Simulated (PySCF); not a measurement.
CHBFNO (SMILES O=C=NBF), singlet, at the geometry optimised at the base level. Base run: PySCF with PBE0/STO-3G, frequencies.

The PySCF input:
```python
from pyscf import gto, scf, dft
from pyscf.hessian import thermo

mol = gto.M(
    atom='''
B    -0.16595921   -1.01505378    1.01799042
F     1.11104126   -0.98224445    1.32622349
H    -0.90754552   -1.73912420    1.57697139
N    -0.69028851   -0.16216164   -0.01543788
C    -0.33188607    0.71138449   -0.83367853
O    -0.17983671    1.56517721   -1.68659982
''',
    basis='sto-3g',
    verbose=3,
)

mf = dft.RKS(mol)
mf.xc = 'pbe0'
mf.kernel()
hess = mf.Hessian().kernel()
freq = thermo.harmonic_analysis(mf.mol, hess)
print('frequencies / cm-1', freq['freq_wavenumber'].round(1))
th = thermo.thermo(mf, freq['freq_au'], 298.15, 101325)
thermo.dump_thermo(mf.mol, th)
```

The base run was repeated with changes; each row names its change, and settings that it needs were set with it.

| change | lowest frequency (cm⁻¹, imaginary negative) | highest frequency (cm⁻¹) | ZPE (kcal/mol) | G - E (kcal/mol) | S (cal/mol/K) | symmetry number |
|---|---|---|---|---|---|---|
| base | 103 | 3064 | 19.32 | 1.52 | 72.0 | 1 |
| rotations projected out = off | -41 | 3064 | 19.43 | -0.47 | 82.7 | 1 |
| geometry = optimised, then displaced by 0.05 Å | -205 | 2668 | 18.99 | 2.14 | 65.8 | 1 |
| isotope = D at atom 3 | 103 | 2445 | 17.41 | - | - | - |
| grids.level = 1 | -202 | 3064 | 19.15 | 1.93 | 68.5 | 1 |
| temperature (K) = 400 | 103 | 3064 | 19.32 | -6.08 | 77.2 | 1 |
| basis, same geometry = cc-pVDZ | 136 | 2864 | 18.24 | 0.62 | 71.0 | 1 |
| grids.level = 5 | 97 | 3064 | 19.31 | 1.49 | 72.1 | 1 |
| geometry = the start, not optimised at this level | -271 | 3133 | 19.05 | 2.04 | 66.9 | 1 |

Harmonic values, unscaled, for an ideal gas; the base geometry was optimised at the base level, and rows that don't name a geometry use it.
